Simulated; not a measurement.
Z-matrix (Å, degrees):
```
C
C 1 1.2644
H 2 1.0926 1 121.69
H 2 1.0938 3 117.94 1 -179.99
C 1 1.4018 4 154.47 2 -179.99
H 5 1.0935 1 113.23 4 -65.98
H 5 1.0936 6 114.08 1 -131.42
H 5 1.1146 6 106.34 7 -116.86
```
Charge +2, spin multiplicity 2.

These are the program with frozen-core CCSD(T)/cc-pVTZ // B3LYP-D3(BJ)/def2-TZVP values and carry that method's errors. The geometry is that of the parent before the electron was removed.

The HF energy is -115.59567 Ha and the MP2 correlation energy comes out as -0.40854 Ha.

### Question
Estimate the CCSD correlation energy, the (T) correction, the total energy and the T1 diagnostic.

### Answer

The CCSD correlation energy comes out as -0.44661 Ha and the (T) correction comes out as -0.01980 Ha. The CCSD(T) total energy is -116.06208 Ha and the T1 diagnostic is 0.029.
